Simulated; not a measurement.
```yaml
crystal:
  periodic: [false, false, false]
  atoms:
    - {symbol: C, position_ang: [-0.953165, -0.348702, 0.866331]}
    - {symbol: Se, position_ang: [-0.681445, 0.989409, -0.530277]}
    - {symbol: B, position_ang: [1.131561, 0.500334, -1.080929]}
    - {symbol: F, position_ang: [1.761611, -0.546520, -0.471952]}
    - {symbol: F, position_ang: [1.764186, 1.226424, -1.943647]}
    - {symbol: H, position_ang: [-1.996727, -0.221105, 1.188131]}
    - {symbol: H, position_ang: [-0.178191, -0.325757, 1.620850]}
    - {symbol: H, position_ang: [-0.858729, -1.321093, 0.361258]}
basis:
  gaussian: {orbitals: def2-TZVPP}
hamiltonian: {xc: {name: HF}}
correlation: {method: mp2, frozen_orbitals: {C: 0}}
output: {forces: true}
```

```sh
$ dft run in.yaml --threads 4 --pin off --events-out ev --progress --plain --max-ram 10444MiB
```

It prints (some lines left out):

```
Functional definition: HF
Error: "frozen_orbitals" has no count for Se
```

In this input frozen orbitals are typed for one element alone, and the program wants a count for each. The program refused the input.
